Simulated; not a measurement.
Consider the hydrogenolysis of the Sb–Si bond: `[CH3][Sb]([SiH3])[SH]` + H₂ → `[CH3][SbH][SH]` + SiH₄.

Gas-phase electronic energies from the program, PBE0-D4/def2-TZVP geometries. CBS: MP2 limit from def2 TZ/QZ plus the TZ coupled-cluster correction, frozen cores. This one scheme is used for every species. Functionals use def2-TZVPP. def2 core potentials past Kr. For Sb outer-core shells are correlated without core-valence functions, which leaves a few kJ/mol of doubt a bond. One conformer a species, not always the lowest.

CCSD(T)/CBS gives +4.3 kcal/mol.

Another level gave +3.6 kcal/mol. Which?
A. CCSD/def2-TZVPP
B. PBE0-D4/def2-TZVPP
C. SCS-MP2/def2-TZVPP
D. PBE/def2-TZVPP

D. PBE 3.6, CCSD/def2-TZVPP 0.6, SCS-MP2/def2-TZVPP 1.9, PBE0-D4 4.6 kcal/mol.

Largest T1 diagnostic among the species: 0.013.

In def2-TZVPP, CCSD(T) changes the Hartree–Fock value by +7.2 kcal/mol (the triples alone add +1.5 kcal/mol) and MP2 changes it by +9.6 kcal/mol. The D4 term adds +3.6 kcal/mol with B3LYP and +2.0 kcal/mol with PBE0; it sums over pairs of atoms, weighted by their polarisabilities, and B3LYP, whose exchange is more repulsive, gets the larger term. From PBE to PBE0 (25 % exact exchange), in def2-TZVPP and without D4, ΔE moves by −1.0 kcal/mol.

B3LYP here is the variant with VWN-RPA as its local correlation; programs differ in this.

CCSD(T)/CBS has its own doubt, a few kJ/mol and more with outer-core shells, so smaller differences from it don't rank the levels.

Wall times of runs on species here (2 to 11 atoms): PBE0-D4/def2-TZVPP single point (4 runs), 0.05 to 3.8 s each; CCSD(T)/def2-TZVPP single point (4 runs), 0.1 s to 3.8 min each. They ran on 2 to 4 threads of Arm Neoverse V1 or Arm Neoverse V2 (where recorded). Some hosts were shared, so the times are rough. The program was a development build.
